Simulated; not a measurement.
Bh+, configuration [Rn] 5f13.5 6d3.5 7s2 7p1 (fractional occupations, a model configuration).

Method: Dirac Kohn-Sham, LDA (Slater exchange, Perdew-Wang correlation), spin-unpolarised, spherical densities, point nucleus; open shells fill j = l - 1/2 first; computed with a radial shooting solver on a logarithmic mesh with Libxc functionals.

Energy parts (eV):
total: -1139175.29
kinetic: 1573564.11
electron-nucleus: -3106504.56
Hartree: 410666.48
exchange-correlation: -16901.31

Orbitals (lengths in bohr, moments of r in powers of bohr; <r^-3> diverges for s and p1/2; r(90%) holds 90 % of the orbital's charge):
orbital,occ.,eigenvalue (eV),<r^-3>,<r>,r(90%),<1/r>,small-component weight
1s1/2,2,-170057.7,-,0.01063,0.0201,169.6,1.85e-01
2s1/2,2,-33810.95,-,0.04376,0.0704,44.57,4.51e-02
2p1/2,2,-32720.08,-,0.03452,0.0600,44.27,4.52e-02
2p3/2,4,-24308.82,62040,0.04707,0.0767,27.21,3.52e-02
3s1/2,2,-8941.202,-,0.1154,0.172,15.73,1.57e-02
3p1/2,2,-8453.738,-,0.1074,0.164,15.56,1.57e-02
3p3/2,4,-6440.493,16480,0.1298,0.195,11.01,1.27e-02
3d3/2,4,-5732.415,2978,0.1109,0.173,10.92,1.26e-02
3d5/2,6,-5370.381,2062,0.1171,0.181,10.19,1.20e-02
4s1/2,2,-2490.552,-,0.2481,0.356,6.702,6.04e-03
4p1/2,2,-2263.559,-,0.2445,0.355,6.565,5.93e-03
4p3/2,4,-1700.440,4717,0.2862,0.413,5.010,4.78e-03
4d3/2,4,-1361.346,826.7,0.2782,0.411,4.843,4.56e-03
4d5/2,6,-1266.562,552.9,0.2896,0.426,4.582,4.31e-03
4f5/2,6,-819.9099,148.0,0.2696,0.412,4.362,3.97e-03
4f7/2,8,-792.5768,135.2,0.2750,0.419,4.264,3.86e-03
5s1/2,2,-622.8222,-,0.4955,0.698,3.077,2.22e-03
5p1/2,2,-525.6966,-,0.5071,0.720,2.954,2.11e-03
5p3/2,4,-369.8370,1296,0.5916,0.839,2.349,1.64e-03
5d3/2,4,-232.5798,201.0,0.6337,0.916,2.139,1.41e-03
5d5/2,6,-210.0839,131.4,0.6605,0.955,2.030,1.31e-03
6s1/2,2,-111.6073,-,1.046,1.48,1.323,6.02e-04
6p1/2,2,-79.5390,-,1.136,1.62,1.201,5.09e-04
5f5/2,6,-52.5024,23.45,0.8147,1.25,1.607,8.68e-04
6p3/2,4,-50.7987,222.7,1.381,1.98,0.9443,3.46e-04
5f7/2,7.5,-48.3429,20.92,0.8359,1.28,1.563,8.30e-04
6d3/2,3.5,-16.6462,19.38,1.894,2.86,0.6790,1.79e-04
7s1/2,2,-16.6189,-,2.611,3.76,0.4888,9.55e-05
6d5/2,0,-14.5704,11.78,2.025,3.07,0.6323,1.55e-04
7p1/2,1,-10.2653,-,3.154,4.60,0.3999,6.33e-05
7p3/2,0,-7.3711,22.40,3.877,5.64,0.3203,4.20e-05

The highest occupied level is 7p1/2 at -10.265 eV. The configuration is held as typed, so some empty levels lie below it. The density falls to 0.001 e/bohr^3 at r = 4.53 bohr. Summed over all electrons, <r^2> = 76.34 bohr^2, which gives a Langevin (diamagnetic) susceptibility term of -60.5 x 10^-6 cm^3/mol.

The calculation behind this took 0.19 s (wall time) on one thread (processor not recorded).
